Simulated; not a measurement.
Reactions of CH7BFNSi, SMILES `C[SiH2]B(N)F`.

Program: an electronic-structure code. Geometries: PBE0-D4/def2-TZVP. ΔE: electronic, gas phase. CCSD(T)/CBS is the MP2 limit (def2-TZVPP, def2-QZVPP) plus CCSD(T) − MP2 in def2-TZVPP, frozen cores. This one scheme is used for every species. Functionals use def2-TZVPP. For Se outer-core shells are correlated without core-valence functions, which leaves a few kJ/mol of doubt a bond. Scalar relativity is left out up to krypton. Each species was taken in one conformer, which may not be the lowest.

| reaction | CCSD(T)/CBS(def2) (kJ/mol) |
| --- | --- |
| `C[SiH2]B(N)F` + `PS` → `C[SiH2]SP` + `NBF` | -91 |
| `C[SiH2]B(N)F` → `CB(N)F` + `[SiH2]` | 204 |
| `C[SiH2]B(N)F` + H₂O → `NB(O)F` + `C[SiH3]` | ? |
| `C[SiH2]B(N)F` → `NBF` + `C[SiH]` | 209 |
| `C[SiH2]B(N)F` → `NC[SiH2]BF` | ? |
| `C[SiH2]B(N)F` + H₂S → `C[SiH2]B(F)S` + NH₃ | ? |
| `C[SiH2]B(N)F` + HCl → `NB(F)Cl` + `C[SiH3]` | -105 |
| `C[SiH2]B(N)F` + H₂Se → `NB(F)[SeH]` + `C[SiH3]` | -73 |
| `C[SiH2]B(N)F` + `C1=NC1` → `C[SiH2]C1C=N1` + `NBF` | -20 |

(1) Fill in the missing values. (Estimate.)

Largest T1 diagnostic: 0.014, for `[SiH2]`.

## Answers

(1) The program gave: `C[SiH2]B(N)F` + H₂O → `NB(O)F` + `C[SiH3]`: -131.0 kJ/mol; `C[SiH2]B(N)F` → `NC[SiH2]BF`: +237.2 kJ/mol; `C[SiH2]B(N)F` + H₂S → `C[SiH2]B(F)S` + NH₃: +47.8 kJ/mol.

Wall-clock times of runs on species here (2 to 12 atoms): PBE0-D4/def2-TZVPP single point (20 runs), 0.2 to 3.3 s each; PBE0-D4/def2-TZVP vibrational analysis (19 runs), 0.8 s to 2.6 min each. They ran on 2 to 4 threads of various AMD EPYC, Arm Neoverse and Intel Xeon processors (where recorded). Some hosts were shared with other jobs. The program was a development build.
